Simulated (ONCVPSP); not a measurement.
## Wu-Cohen ONCV dataset for hydrogen, scalar-relativistic all-electron reference.

```json
{
  "Element": "H",
  "Generator": "ONCVPSP 4.0.1",
  "Type": "optimised norm-conserving Vanderbilt (ONCV)",
  "Functional": "Wu-Cohen",
  "Relativity": "scalar-relativistic",
  "Frozen core": "none",
  "Valence charge": "1",
  "Reference configuration": "1s1",
  "Partial waves": "1s: rc 0.80 bohr, ncon 4, nbas 7, qcut 8.3 1/bohr, local",
  "Local potential": "the s channel",
  "Core correction": "none"
}
```

All-electron outer shells of the reference configuration (Wu-Cohen, scalar-relativistic, ld1.x):

| shell | level (eV) | outermost node (bohr) | outermost maximum (bohr) |
| --- | --- | --- | --- |
| 1s | -6.37 | – | 1.04 |

Q: Estimate the cutoffs (Ha) at which the residual kinetic energy of the hardest occupied pseudo-wave falls to 1 and 0.1 mHa per electron.

A: 23 Ha and 38 Ha.

Q: Does the potential have ghost states?

A: No bound ghost flagged; no localised positive-energy state flagged.

Timing: the ONCVPSP run behind this needed 2 s of wall time on one thread (processor not recorded).
